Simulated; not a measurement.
Reactions of FGeH4In (`[F][GeH2][InH2]`).

Gas-phase electronic energies from the program, PBE0-D4/def2-TZVP geometries. CBS: MP2 limit from def2 TZ/QZ plus the TZ coupled-cluster correction, frozen cores. This one scheme is used for every species. Functionals use def2-TZVPP. B3LYP here is the variant with VWN-RPA as its local correlation; programs differ in this. def2 core potentials past Kr. For Ga, Ge, In, Te outer-core shells are correlated without core-valence functions, which leaves a few kJ/mol of doubt a bond. Scalar relativity is left out up to krypton. One conformer a species, not always the lowest.

| reaction | CCSD(T)/CBS(def2) (eV) |
| --- | --- |
| `[F][GeH2][InH2]` + NH₃ → `[NH2][InH2]` + `[F][GeH3]` | 0.25 |
| `[F][GeH2][InH2]` + `[SiH3]N[SiH3]` → `[SiH3][N]([SiH3])[InH2]` + `[F][GeH3]` | -0.04 |
| `[F][GeH2][InH2]` + CH₃NH₂ → `C[NH][GeH2][F]` + `[InH3]` | ? |
| `[F][GeH2][InH2]` + `[NH2][GaH][OH]` → `[OH][GaH][NH][InH2]` + `[F][GeH3]` | 0.06 |
| `[F][GeH2][InH2]` + `CCNC` → `CC[N](C)[InH2]` + `[F][GeH3]` | 0.20 |
| `[F][GeH2][InH2]` + `[CH3][Zn][TeH]` → `[CH3][Zn][Te][GeH2][F]` + `[InH3]` | -0.41 |
| `[F][GeH2][InH2]` + `BCS` → `BC[S][GeH2][F]` + `[InH3]` | ? |

Fill in the missing values. (An estimate is asked.)

The calculation gave: `[F][GeH2][InH2]` + CH₃NH₂ → `C[NH][GeH2][F]` + `[InH3]`: +0.25 eV; `[F][GeH2][InH2]` + `BCS` → `BC[S][GeH2][F]` + `[InH3]`: -0.09 eV.

Largest T1 diagnostic: 0.016, for `CC[N](C)[InH2]`.

Wall times of runs on species here (4 to 15 atoms): PBE0-D4/def2-TZVPP single point (17 runs), 0.46 to 6 s each on 2 to 8 threads, plus one NVIDIA H100 GPU for one of the runs; PBE0-D4/def2-TZVP vibrational analysis (16 runs), 7.5 s to 3.5 min each on 2 to 8 threads, plus one NVIDIA H100 GPU for one of the runs. They ran on various AMD EPYC and Arm Neoverse processors (where recorded). Some hosts and some GPUs were shared with other jobs. The program was a development build.
